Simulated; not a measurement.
The In1–H2 bond of H5InSi (SMILES [SiH3][InH2]) is stretched (multiplicity 1, the rest rigid).
Geometry at rest (charge 0, multiplicity 1):
```xyz
7

In    -0.327    -0.552     0.067
H      0.147    -1.704     1.278
H     -1.699    -0.945    -0.922
Si     0.984     1.666    -0.207
H      0.757     2.531     0.981
H      0.579     2.434    -1.410
H      2.444     1.407    -0.298
```

Correlated levels freeze the cores. Filled d and f shells under p-block atoms count as core.

Programs: an electronic-structure code.  In def2 rows elements past Kr take small-core potentials, without spin–orbit coupling.

FIC-MRCISD+Q on CASSCF(2,2)/def2-TZVPP, total energies (hartree):

```
R (Å)       CASSCF       MRCISD  weight c² of the reference
-----  -----------  -----------  --------------------------
1.738  -481.047745  -481.263532                     0.89596
3.041  -480.971838  -481.179145                     0.89564
5.561  -480.944029  -481.148865                     0.89584
```

Q: Add the Davidson correction (E_MRCISD − E_CASSCF)(1 − c²)/c² and give the energies above the first point at the three levels.

A: 
Corrections (hartree): -0.025058, -0.024156, -0.023816. Above the first point (kcal/mol):
- R = 3.041 Å: CASSCF 47.6, MRCISD 53.0, with the correction 53.5
- R = 5.561 Å: CASSCF 65.1, MRCISD 72.0, with the correction 72.7
